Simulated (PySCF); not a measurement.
Isomers of C5H4F2. Theory: PySCF, TDDFT PBE0/def2-SVPD, vertical, gas phase, core orbitals frozen in the response. Geometries: GFN2-xTB; one conformer of each isolated species. Triplets are in the Tamm–Dancoff approximation. 'Strongest' means the level of largest summed f among the lowest 8 singlets; it needn't be the same kind of state in each.

Problem. Rank by computed lowest triplet energy, lowest first.
A. `C#C[C@@]1(F)C[C@H]1F`
B. `C#C/C(=C\F)CF`
C. `FC1=CCC=C1F`
D. `F/C=C(/C1=CC1)F`

Solution. D (2.86 eV), C (3.16 eV), B (3.49 eV), A (5.14 eV).

```tsv
SMILES	T1 (eV)	strongest (eV)	S1 (eV)	HOMO (eV)	gap (eV)	S1 mainly
F/C=C(\F)C1=CC1	2.86	5.24	5.24	-6.89	5.51	H→L (94%)
FC1=CCC=C1F	3.16	5.30	5.30	-6.81	5.93	H→L (98%)
C#C/C(=C\F)CF	3.49	5.79	5.70	-7.28	6.27	H-1→L (93%)
C#C[C@@]1(F)C[C@H]1F	5.14	8.14	5.77	-7.79	7.62	H→L (95%)
```

H and L stand for HOMO and LUMO.

- `F/C=C(\F)C1=CC1`: Löwdin shares by element: HOMO carbon 70% or more (atoms not listed hold the other 30%); LUMO carbon 80% or more (atoms not listed hold the other 20%).
- `FC1=CCC=C1F`: Löwdin shares by element: HOMO carbon 80% or more (atoms not listed hold the other 20%); LUMO carbon 72% or more (atoms not listed hold the other 28%).
- `C#C/C(=C\F)CF`: Löwdin shares by element: HOMO carbon 81% or more (atoms not listed hold the other 19%); LUMO carbon 79% or more (atoms not listed hold the other 21%).
- `C#C[C@@]1(F)C[C@H]1F`: Löwdin shares by element: HOMO carbon 75% or more (atoms not listed hold the other 25%); LUMO carbon 62% or more, fluorine 10% or more (atoms not listed hold the other 28%).

Run times: 4 timed runs behind this (TDDFT PBE0/def2-SVPD; inputs of 11 atoms) took 39 to 47 s of wall time each, on one thread of Arm Neoverse N1. The hosts were shared, so the times are rough.
